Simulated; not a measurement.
A set of 12 reactions (group exchange), with CCSD(T)/CBS values in kJ/mol:

```tsv
reaction	ΔE
`CC(C)[Te]B(O)O` + CH₄ → `C[Te]B(O)O` + `CCC`	16.1
`COC(=N)[SiH2]F` + `BCBCl` → `BCB[SiH2]F` + `COC(=N)Cl`	188.6
`[AlH2][O][SiH2]S` + `[AlH3]` → `[AlH2][O][SiH2][AlH2]` + H₂S	79.3
`[OH][Al]([SH])[O][SiH3]` + `[F][AlH2]` → `[OH][Al]([SH])[AlH][F]` + `O[SiH3]`	145.5
`O[C]1(F)[CH2][GeH2]1` + CH₄ → `C[C]1(F)[CH2][GeH2]1` + H₂O	-23.2
`NB([SeH])CO` + `[SiH3][SbH2]` → `OC[SiH2][SbH2]` + `NB[SeH]`	12.2
`B[SiH](F)BCl` + `C1C[SiH2]1` → `ClBC1C[SiH2]1` + `B[SiH2]F`	-79.3
`CBC` + `SC[O][SnH3]` → `C[B](C)[SnH3]` + `OCS`	41.1
`C[SiH](C)CCl` + GeH₄ → `Cl[CH2][GeH3]` + `C[SiH2]C`	19.5
`[CH3][Al]([CH3])[SeH]` + `CSC(C)C` → `CC(C)[S][Al]([CH3])[CH3]` + `C[SeH]`	14.9
`[I][Al]1[CH2][CH2]1` + `CI` → `I[CH2][Al]1[CH2][CH2]1` + HI	139.6
`N#[C][In]([F])[Cl]` + `BF` → `N#CBF` + `[F][InH][Cl]`	-27.1
```

Computed with an electronic-structure code on PBE0-D4/def2-TZVP structures; ΔE is electronic, products minus reactants. CCSD(T)/CBS is the MP2 limit (def2-TZVPP, def2-QZVPP) plus CCSD(T) − MP2 in def2-TZVPP, frozen cores. This one scheme is used for every species. Functionals use def2-TZVPP. B3LYP here is the variant with VWN-RPA as its local correlation; programs differ in this. def2 core potentials past Kr. For Ge, I, In, Sb, Se, Sn, Te outer-core shells are correlated without core-valence functions, which leaves a few kJ/mol of doubt a bond. Scalar relativity is left out up to krypton. One conformer a species, not always the lowest. Close contacts that the SMILES don't draw, and that count in the energies: Al···I 2.87 Å in `I[CH2][Al]1[CH2][CH2]1`.

Task: Give the mean, mean absolute and largest difference (level minus CCSD(T)/CBS, kJ/mol) for: PBE-D4, PBE0-D4, B3LYP-D4, ωB97X-V, PBE, r2SCAN, PBE0, B3LYP, MP2/def2-TZVPP, CCSD/def2-TZVPP, HF/def2-QZVPP, MP2/def2-QZVPP, SCS-MP2/def2-QZVPP, HF/CBS(def2). (Estimate.)

Result: The calculation gave: 
| level | mean | mean absolute | largest |
| --- | --- | --- | --- |
| PBE-D4 | -4.9 | 9.9 | -26.2 |
| PBE0-D4 | -3.2 | 6.9 | -16.9 |
| B3LYP-D4 | 0.5 | 4.7 | 14.9 |
| ωB97X-V | 0.8 | 4.1 | 13.5 |
| PBE | -5.5 | 10.8 | -28.4 |
| r2SCAN | 0.1 | 4.9 | 18.2 |
| PBE0 | -3.7 | 8.4 | -18.8 |
| B3LYP | -0.5 | 6.7 | 19.5 |
| MP2/def2-TZVPP | 2.1 | 4.8 | -11.4 |
| CCSD/def2-TZVPP | 0.4 | 3.0 | 5.0 |
| HF/def2-QZVPP | 6.2 | 10.5 | 25.1 |
| MP2/def2-QZVPP | 2.1 | 5.1 | -12.1 |
| SCS-MP2/def2-QZVPP | 2.4 | 4.3 | 12.4 |
| HF/CBS(def2) | 6.2 | 10.5 | 25.0 |

The largest T1 diagnostic in the set is 0.016, for `N#[C][In]([F])[Cl]` (customary mark 0.02).

CCSD(T)/CBS is a level of theory with its own doubt, and the functionals carry their triple-zeta basis error, so these figures describe this set and don't rank the functionals.

Wall times of runs on species here (2 to 20 atoms): PBE-D4/def2-TZVPP single point (47 runs), 0.2 to 4.8 s each on 2 to 4 threads, plus one NVIDIA H100 GPU for 2 of the runs; CCSD(T)/def2-QZVPP single point (11 runs), 1.4 to 63 s each on 2 to 4 threads, plus one NVIDIA H100 GPU for 2 of the runs; MP2/def2-QZVPP single point (36 runs), 3.3 to 49 s each on 2 to 4 threads, plus one NVIDIA H100 GPU for 2 of the runs; PBE0-D4/def2-TZVP vibrational analysis (37 runs), 0.8 s to 4.4 min each on 2 to 4 threads, plus one NVIDIA H100 GPU for one of the runs. They ran on various Arm Neoverse and Intel Xeon processors (where recorded). Some hosts and some GPUs were shared, and the program was a development build.
